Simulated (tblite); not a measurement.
A structure optimised at GFN2-xTB (Å):
```
atom  x, y, z in Å
C1     3.0026    0.0037   -0.2374
C2     2.2804   -0.7963    0.8294
S3     0.8183    0.0682    1.5109
C4    -0.3291   -0.0741    0.0979
Si5   -2.0356    0.5656    0.6224
C6    -3.1644    0.3781   -0.9441
F7    -3.2089   -0.9219   -1.3524
F8    -2.6502    1.0809   -1.9932
H9     3.9129   -0.5145   -0.5330
H10    2.3803    0.1304   -1.1205
H11    3.2683    0.9865    0.1451
H12    2.9235   -0.9570    1.6941
H13    1.9429   -1.7620    0.4514
H14    0.0760    0.5072   -0.7308
H15   -0.3657   -1.1251   -0.1926
H16   -2.6403   -0.2623    1.6637
H17   -2.0163    1.9912    0.9433
H18   -4.2034    0.7077   -0.8193
```

Charge 0, singlet.

Question: Which heavy atoms are bonded, and with what formal order?

Answer: C1–C2 1.52 Å (single); C2–S3 1.83 Å (single); S3–C4 1.83 Å (single); C4–Si5 1.90 Å (single); Si5–C6 1.94 Å (single); C6–F7 1.36 Å (single); C6–F8 1.36 Å (single). Bonds to hydrogen (Å): C1–H9 1.09; C1–H10 1.09; C1–H11 1.09; C2–H12 1.09; C2–H13 1.09; C4–H14 1.09; C4–H15 1.09; Si5–H16 1.46; Si5–H17 1.46; C6–H18 1.10.

Question: Give the structure as a SMILES string.

Answer: `CCSC[SiH2]C(F)F`, C4H10F2SSi. Among its features: sulfide, C–F bond, Si–H bond and C–Si bond.

Question: Name the point group.

Answer: C1 (no symmetry element, even within 0.4 Å).

Question: Describe the place of each heavy atom.

Answer: C1: methyl carbon; C2: sp3 carbon bound to sulfur; S3: sulfide sulfur; C4: sp3 carbon bound to sulfur; Si5: SiH2 silicon; C6: CHF2 carbon; F7/F8: fluorine of a CF2 group.

Question: What is the arrangement about C2?

Answer: It has 4 neighbours (C1, S3, H12, H13) and is distorted tetrahedral (angles from 104.2° to 113.2°).

Question: What is the arrangement about Si5?

Answer: It has 4 neighbours (C4, C6, H16, H17) and is distorted tetrahedral (angles from 105.5° to 113.7°).

These are computed values.

Run time: the GFN2-xTB geometry optimisation behind this (18 atoms in its input) needed 0.35 s (wall time) on one thread of Arm Neoverse V1, with a peak memory of 0.18 GiB. The host was shared with other jobs, which can slow a run.
